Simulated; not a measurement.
Values are calculated unless marked as measured or tabulated.
All-electron atom: Zr2+ in [Kr] 4d2 (the NIST ground configuration).

Code: a radial shooting solver on a logarithmic mesh with Libxc functionals. Model: non-relativistic Kohn-Sham, BLYP, spin-polarised, spherical densities, point nucleus; open shells are filled with parallel spins first (spin-orbit coupling, left out, can overturn this in heavy ions); relativity is left out, which matters for an element this heavy.

Energy parts (hartree):
total: -3540.25366
kinetic: 3538.67868
electron-nucleus: -8410.76001
Hartree: 1443.99933
exchange-correlation: -112.17166

Orbitals (lengths in bohr, moments of r in powers of bohr):
\begin{tabular}{lrrr}
orbital & occ. & eigenvalue (hartree) & <r> \\ \hline
1s up & 1 & -640.8581 & 0.03814 \\
1s down & 1 & -640.8584 & 0.03814 \\
2s up & 1 & -87.88071 & 0.1674 \\
2s down & 1 & -87.87412 & 0.1674 \\
2p up & 3 & -80.59528 & 0.1437 \\
2p down & 3 & -80.59054 & 0.1437 \\
3s up & 1 & -14.78429 & 0.4703 \\
3s down & 1 & -14.78089 & 0.4703 \\
3p up & 3 & -12.04900 & 0.4673 \\
3p down & 3 & -12.04510 & 0.4672 \\
3d up & 5 & -7.06095 & 0.4516 \\
3d down & 5 & -7.05491 & 0.4515 \\
4s up & 1 & -2.45592 & 1.240 \\
4s down & 1 & -2.41493 & 1.235 \\
4p up & 3 & -1.72212 & 1.375 \\
4p down & 3 & -1.67696 & 1.371 \\
4d up & 2 & -0.66216 & 1.985 \\
4d down & 0 & -0.61634 & 2.023 \\
5s up & 0 & -0.58987 & 3.203 \\
5p up & 0 & -0.43468 & 3.776 \\
\end{tabular}

The highest occupied level is 4d up at -18.018 eV. The electron density at the nucleus is 4.453e+04 e/bohr^3. Summed over all electrons, <r^2> = 30.52 bohr^2, which gives a Langevin (diamagnetic) susceptibility term of -24.2 x 10^-6 cm^3/mol.

Timing: the run behind this took 0.16 s on one thread (processor not recorded).
